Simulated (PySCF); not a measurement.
# How methods differ on the ionisation energy of Cm(85+)

Cm(85+) [Ne] 3s1 (2S) → Cm(86+) [Ne] (1S), as a difference of total energies. Calculation: PySCF 2.14, in an uncontracted even-tempered set (16 s from 32 bohr⁻², ratio 2.5; 13 p from 42 bohr⁻², ratio 2.5; 4 d from 150 bohr⁻², ratio 2.7; 4 f from 230 bohr⁻², ratio 2.7); scalar relativity by spin-free X2C-1e. Correlated levels: outer shells: 1s2 frozen; virtual orbitals above 40 to 60 times the deepest correlated orbital energy dropped. The calculations carry no spin-orbit coupling.

| method | ionisation energy (eV) |
| --- | --- |
| UHF | 13565.2 |
| MP2 (outer shells) | 13566.1 |
| SCS-MP2 (outer shells) | 13565.9 |
| CCSD (outer shells) | 13566.1 |
| CCSD(T) (outer shells) | 13566.1 |

Breit and QED terms and the two-electron picture change are absent.

For comparison: 13550 ± 220 eV (theoretical estimate listed by NIST; NIST Atomic Spectra Database, ionization energies).
